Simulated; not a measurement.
Values are calculated unless marked as measured or tabulated.
Species: Fm LXXXI. Configuration: [Ar] 3d2 (the NIST ground configuration).

Level of theory: scalar-relativistic Kohn-Sham, r2SCAN, spin-polarised, spherical densities, finite nucleus; open shells are filled with parallel spins first (spin-orbit coupling, left out, can overturn this in heavy ions); meta-GGA in the generalised Kohn-Sham scheme; Fermi nuclear charge, rms radius 5.89 fm (estimated from 0.836 A^(1/3) + 0.57 fm) (a radial shooting solver on a logarithmic mesh with Libxc functionals).

Energy parts (hartree):
part                       energy
total                 -26746.8260
kinetic                34205.3051
electron-nucleus      -63182.3742
Hartree                 2514.3872
exchange-correlation    -284.1441

Orbitals (lengths in bohr, moments of r in powers of bohr; r(max) is where P^2 peaks):
| orbital | occ. | eigenvalue (hartree) | <r^4> | <r> | r(max) |
|---|---|---|---|---|---|
| 1s up | 1 | -5504.678 | 1.239e-07 | 0.01200 | 0.006917 |
| 1s down | 1 | -5504.677 | 1.239e-07 | 0.01200 | 0.006917 |
| 2s up | 1 | -1268.775 | 0.00001574 | 0.05002 | 0.04213 |
| 2s down | 1 | -1268.061 | 0.00001571 | 0.04999 | 0.04211 |
| 2p up | 3 | -1069.920 | 0.00001553 | 0.04771 | 0.03692 |
| 2p down | 3 | -1069.281 | 0.00001549 | 0.04768 | 0.03690 |
| 3s up | 1 | -490.6299 | 0.0004649 | 0.1244 | 0.1170 |
| 3s down | 1 | -489.6784 | 0.0004667 | 0.1245 | 0.1171 |
| 3p up | 3 | -434.2145 | 0.0005540 | 0.1282 | 0.1205 |
| 3p down | 3 | -433.3064 | 0.0005564 | 0.1283 | 0.1206 |
| 3d up | 2 | -397.7007 | 0.0003916 | 0.1154 | 0.09748 |
| 3d down | 0 | -396.5201 | 0.0003940 | 0.1155 | 0.09758 |
| 4s up | 0 | -252.9527 | 0.005609 | 0.2376 | 0.2384 |
| 4s down | 0 | -252.3384 | 0.005630 | 0.2377 | 0.2383 |
| 4p up | 0 | -230.7795 | 0.006854 | 0.2483 | 0.2505 |
| 4p down | 0 | -230.1387 | 0.006890 | 0.2485 | 0.2507 |
| 4d up | 0 | -216.0183 | 0.006340 | 0.2404 | 0.2403 |
| 4d down | 0 | -215.3448 | 0.006380 | 0.2406 | 0.2403 |
| 4f up | 0 | -207.4184 | 0.003805 | 0.2125 | 0.1872 |
| 4f down | 0 | -206.7068 | 0.003832 | 0.2128 | 0.1874 |

The highest occupied level is 3d up at -10822.0 eV. The density falls to 0.001 e/bohr^3 at r = 0.43 bohr.

Timing: the run behind this took 0.13 s on one thread (processor not recorded).
